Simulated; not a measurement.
```yaml
crystal:
  periodic: [false, false, false]
  atoms:
    - {symbol: Na, position_ang: [-1.209187, -1.199568, -3.226208]}
    - {symbol: F, position_ang: [-1.134500, -1.127043, -1.082217]}
    - {symbol: Na, position_ang: [-1.113339, -1.110630, 1.069325]}
    - {symbol: F, position_ang: [-0.938224, -0.936452, 3.253476]}
    - {symbol: F, position_ang: [-0.939123, 0.941338, -3.251853]}
    - {symbol: Na, position_ang: [-1.109927, 1.116134, -1.067414]}
    - {symbol: F, position_ang: [-1.127380, 1.132467, 1.084174]}
    - {symbol: Na, position_ang: [-1.197591, 1.205769, 3.228283]}
    - {symbol: F, position_ang: [0.933515, -0.942643, -3.253102]}
    - {symbol: Na, position_ang: [1.108072, -1.116573, -1.068883]}
    - {symbol: F, position_ang: [1.129245, -1.132037, 1.082681]}
    - {symbol: Na, position_ang: [1.203157, -1.204469, 3.226698]}
    - {symbol: Na, position_ang: [1.203618, 1.198272, -3.228769]}
    - {symbol: F, position_ang: [1.132621, 1.126605, -1.084625]}
    - {symbol: Na, position_ang: [1.115178, 1.111048, 1.066958]}
    - {symbol: F, position_ang: [0.943832, 0.937763, 3.251478]}
basis:
  gaussian: {orbitals: def2-TZVP, initial_orbitals: start.molden}
total_charge: 1
magnetization: {spin_polarized: true, initial_magnetization: 1}
hamiltonian: {xc: pbe0, dispersion: d4}
scf: {omitted_lower_state_checks: [starts]}
output: {orbitals: {seedname: orbitals}}
```

The file start.molden holds the orbitals of an earlier run on this structure, at another level or in another basis.

```sh
$ dft run in.yaml --threads 4 --pin off --events-out ev --progress --plain --max-ram 6963MiB
```

(1) Does this run fit into the memory that it is given?

Results:

(1) No. It has 504 basis functions, and the program plans for 11 GiB where 7 GiB are given.

The PBE0-D4/def2-TZVP single point behind this (16 atoms in its input) lasted 17 s of wall time on 4 threads of Arm Neoverse V2. The host was shared, so the time is rough. The program was a development build.
